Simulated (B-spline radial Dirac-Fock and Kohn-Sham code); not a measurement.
## Kohn-Sham estimates against Dirac-Fock for the levels of Np⁶¹⁺

System: the Np⁶¹⁺ ion in the configuration [Ar] 3d10 4s2 4p2.

The density-functional columns are spherical, spin-unpolarised Dirac-Kohn-Sham results without Breit or QED terms: −ε is minus the orbital energy of the initial state and ΔSCF the difference of two total energies. The reference in the last column comes from Dirac-Fock energy differences between relaxed states, corrected for Breit and QED terms. All numbers are from a radial atomic solver, in eV; a selection of levels is shown. For the 1s level of heavy atoms much of the gap between ΔSCF and the reference is the Breit and QED part, -764.9 eV here; for other levels the error of the functional can be larger.

```
level    LDA −ε  LDA ΔSCF  Dirac-Fock
    K  122385.0  123212.9    122450.0
   L1   25932.7   26125.0     26151.5
   L2   25193.0   25433.7     25333.6
   L3   21142.0   21336.2     21325.5
   M1    9130.1    9209.6      9267.2
   M2    8799.7    8884.4      8906.8
   M3    7824.1    7899.7      7931.2
   M4    7311.5    7399.0      7390.9
   M5    7111.0    7195.5      7193.9
   N1    4481.9    4522.7      4508.7
 N2,3    4108.5    4147.8      4137.5
```

Values without a named source are computed, but for edge energies of neutral atoms, which are taken from tables.
